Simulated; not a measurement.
An input meant for C3H9MnN6S3, that is fac-[Mn(NCS)3(NH3)3]- with one electron fewer (charge 0, singlet; atoms displaced at random, 0.03 Å in each coordinate).

```yaml
crystal:
  periodic: [false, false, false]
  atoms:
    - {symbol: Mn, position_ang: [0.113384, 0.162073, 0.164852]}
    - {symbol: N, position_ang: [-0.072714, -0.036034, 2.078959]}
    - {symbol: C, position_ang: [-0.416768, -0.504718, 3.068362]}
    - {symbol: S, position_ang: [-0.989984, -1.002755, 4.549215]}
    - {symbol: Xx, position_ang: [0.227663, 0.224458, -1.951883]}
    - {symbol: H, position_ang: [-0.335048, -0.451182, -2.492271]}
    - {symbol: H, position_ang: [1.136486, 0.100149, -2.210150]}
    - {symbol: H, position_ang: [-0.078697, 1.122740, -2.254985]}
    - {symbol: N, position_ang: [1.996861, 0.023229, 0.023410]}
    - {symbol: C, position_ang: [3.140417, -0.324752, -0.367709]}
    - {symbol: S, position_ang: [4.658855, -0.761558, -0.772426]}
    - {symbol: N, position_ang: [-1.977473, 0.147199, 0.206891]}
    - {symbol: H, position_ang: [-2.505430, -0.476550, -0.490721]}
    - {symbol: H, position_ang: [-2.266875, 1.077868, -0.021614]}
    - {symbol: H, position_ang: [-2.218668, -0.074384, 1.113005]}
    - {symbol: N, position_ang: [-0.087207, 2.082720, -0.064221]}
    - {symbol: C, position_ang: [-0.520380, 3.131937, -0.412870]}
    - {symbol: S, position_ang: [-1.090986, 4.572989, -0.955400]}
    - {symbol: N, position_ang: [0.279708, -1.982549, 0.156421]}
    - {symbol: H, position_ang: [1.242400, -2.175420, 0.019612]}
    - {symbol: H, position_ang: [-0.297236, -2.513648, -0.449198]}
    - {symbol: H, position_ang: [-0.000019, -2.216998, 1.145824]}
basis:
  gaussian: {orbitals: "6-31G*", nuclear_model: gaussian}
hamiltonian: {xc: {name: B3LYP5}}
scf: {omitted_lower_state_checks: [starts]}
```

```sh
$ dft run in.yaml --threads 2 --pin off --events-out ev --progress --plain --max-ram 22528MiB --backend cuda --devices 0, --max-vram 18GiB
```

It prints (some lines left out):

```
Error: YAML parse error: error: line 8 column 16: `Xx` is not an element symbol (H … Og, case-exact)
 6 |     - {symbol: C, position_ang: [-0.416768, -0.504718, 3.068362]}
 7 |     - {symbol: S, position_ang: [-0.989984, -1.002755, 4.549215]}
 8 |     - {symbol: Xx, position_ang: [0.227663, 0.224458, -1.951883]}
 9 |     - {symbol: H, position_ang: [-0.335048, -0.451182, -2.492271]}
10 |     - {symbol: H, position_ang: [1.136486, 0.100149, -2.210150]}
```

Something in this input is off. What?

An element symbol is wrong. The program refused the input.

Time and hardware: the run behind this (22 atoms in its input) lasted 0.05 s of wall time on one NVIDIA H100 GPU, with 2 threads of AMD EPYC 7R13. The host and GPU were shared with other jobs. The program was a development build.
